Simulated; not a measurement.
Consider the substitution at a C–N bond: `C[N](C)[GaH2]` + `[OH][GeH2][SeH]` → `C[Se][GeH2][OH]` + `C[NH][GaH2]`.

Gas-phase electronic energies from the program, PBE0-D4/def2-TZVP geometries. CBS: MP2 limit from def2 TZ/QZ plus the TZ coupled-cluster correction, frozen cores. Functionals use def2-TZVPP. B3LYP here is the variant with VWN-RPA as its local correlation; programs differ in this. For Ga, Ge, Se outer-core shells are correlated without core-valence functions, which leaves a few kJ/mol of doubt a bond. Scalar relativity is left out up to krypton. One conformer a species, not always the lowest.

| species | B3LYP-D4 energy (Eh) |
| --- | --- |
| `C[N](C)[GaH2]` | -2060.74791 |
| `[OH][GeH2][SeH]` | -4556.36203 |
| `C[Se][GeH2][OH]` | -4595.69422 |
| `C[NH][GaH2]` | -2021.42321 |

Q: Work out ΔE.

A: ΔE = (-4595.69422) + (-2021.42321) − (-2060.74791) − (-4556.36203) = -0.00749 Eh = -0.20 eV. CCSD(T)/CBS gives -0.22 eV.

Largest T1 diagnostic among the species: 0.015.

Wall times of runs on species here (7 to 12 atoms): PBE0-D4/def2-TZVPP single point (4 runs), 1.9 to 4.4 s each; CCSD(T)/def2-TZVPP single point (4 runs), 46 s to 4 min each. They ran on 2 to 4 threads of Arm Neoverse V1 or Arm Neoverse V2. The hosts were shared, and the program was a development build.
